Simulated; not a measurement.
Values are calculated unless marked as measured or tabulated.
All-electron atom: Ra II in [Rn] 7s1.

Code: a radial shooting solver on a logarithmic mesh with Libxc functionals. Model: non-relativistic Kohn-Sham, PBE, spin-polarised, spherical densities, point nucleus; open shells are filled with parallel spins first (spin-orbit coupling, left out, can overturn this in heavy ions); relativity is left out, which matters for an element this heavy.

Energy parts (Ry):
part                        energy
total                  -46195.9962
kinetic                 46186.2161
electron-nucleus      -109630.1542
Hartree                 18058.1479
exchange-correlation     -810.2060

Orbitals (lengths in bohr, moments of r in powers of bohr):
1s up: occ. 1; eigenvalue (Ry) -6730.075; <r^4> 3.923e-07
1s down: occ. 1; eigenvalue (Ry) -6730.074; <r^4> 3.923e-07
2s up: occ. 1; eigenvalue (Ry) -1155.146; <r^4> 0.00006189
2s down: occ. 1; eigenvalue (Ry) -1155.145; <r^4> 0.00006189
2p up: occ. 3; eigenvalue (Ry) -1115.660; <r^4> 0.00003847
2p down: occ. 3; eigenvalue (Ry) -1115.660; <r^4> 0.00003847
3s up: occ. 1; eigenvalue (Ry) -285.7737; <r^4> 0.002023
3s down: occ. 1; eigenvalue (Ry) -285.7735; <r^4> 0.002023
3p up: occ. 3; eigenvalue (Ry) -266.6714; <r^4> 0.001765
3p down: occ. 3; eigenvalue (Ry) -266.6712; <r^4> 0.001765
3d up: occ. 5; eigenvalue (Ry) -230.9999; <r^4> 0.001140
3d down: occ. 5; eigenvalue (Ry) -230.9997; <r^4> 0.001140
4s up: occ. 1; eigenvalue (Ry) -69.53456; <r^4> 0.04080
4s down: occ. 1; eigenvalue (Ry) -69.53418; <r^4> 0.04080
4p up: occ. 3; eigenvalue (Ry) -60.88518; <r^4> 0.04252
4p down: occ. 3; eigenvalue (Ry) -60.88480; <r^4> 0.04252
4d up: occ. 5; eigenvalue (Ry) -44.81704; <r^4> 0.04582
4d down: occ. 5; eigenvalue (Ry) -44.81664; <r^4> 0.04582
4f up: occ. 7; eigenvalue (Ry) -22.72609; <r^4> 0.05238
4f down: occ. 7; eigenvalue (Ry) -22.72568; <r^4> 0.05238
5s up: occ. 1; eigenvalue (Ry) -14.67805; <r^4> 0.7949
5s down: occ. 1; eigenvalue (Ry) -14.67711; <r^4> 0.7947
5p up: occ. 3; eigenvalue (Ry) -11.48619; <r^4> 0.9993
5p down: occ. 3; eigenvalue (Ry) -11.48513; <r^4> 0.9990
5d up: occ. 5; eigenvalue (Ry) -6.02167; <r^4> 1.859
5d down: occ. 5; eigenvalue (Ry) -6.02008; <r^4> 1.858
6s up: occ. 1; eigenvalue (Ry) -2.47482; <r^4> 22.44
6s down: occ. 1; eigenvalue (Ry) -2.46907; <r^4> 22.19
6p up: occ. 3; eigenvalue (Ry) -1.64418; <r^4> 39.63
6p down: occ. 3; eigenvalue (Ry) -1.63534; <r^4> 38.61
7s up: occ. 1; eigenvalue (Ry) -0.53076; <r^4> 879.0

The highest occupied level is 7s up at -7.221 eV. For comparison, the ionisation energy in NIST's Atomic Spectra Database is 10.147 eV (measured). In exact Kohn-Sham theory the highest level is minus the ionisation energy, but local and semilocal functionals leave it too shallow, through self-interaction and a potential that decays too fast; potentials with the right tail come closer. Virial ratio -V/T = 2.00021. Spin moment in Bohr magnetons: 1. The density falls to 0.001 e/bohr^3 at r = 4.90 bohr.

Time and hardware: the run behind this took 0.21 s (wall time) on one thread (processor not recorded).
